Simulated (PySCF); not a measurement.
Atom-mapped SMILES (the numbers label the heavy atoms): `[F:1][GeH2:2][Br:3]`; H(Xn) means a hydrogen on atom n.

Calculated, not measured (PySCF 2.14.0 with density-fitted response routines): PBE0-D3(BJ)/def2-SVP structure, shielding tensors at PBE0/pcSseg-1 (GIAO). Non-relativistic Hamiltonian, isolated molecule, equivalent nuclei averaged, one computed conformer.

References, each an isolated molecule treated in the same way: $^{1}$H (σref 31.27) vs TMS; CFCl3 for $^{19}$F (σref 177.25); GeMe4 for $^{73}$Ge (σref 1330.28); HBr for $^{79}$Br (σref 2584.45).

```tsv
atoms	nucleus	count	δ (ppm)
Ge2	$^{73}$Ge	1	?
F1	$^{19}$F	1	-184.5
H(Ge2)	$^{1}$H	2	6.24
Br3	$^{79}$Br	1	?
```

Task: Complete the table.

Result: 
- Ge2: 63 ppm, germanium bonded to Br, F, 2 H
- Br3: 40 ppm, bromine bonded to Ge

Relativistic effects, spin–orbit coupling among them, are left out; they matter for Br, Ge and for the light atoms bonded to it. Unscaled 19F shifts against computed CFCl3 carry errors that often reach 10 to 50 ppm.

Time and hardware: the PBE0/pcSseg-1 NMR shielding run behind this (5 atoms in its input) needed 6.4 s (wall time) on one thread of Arm Neoverse V2, with a peak memory of 0.52 GiB. The host was shared with other jobs.
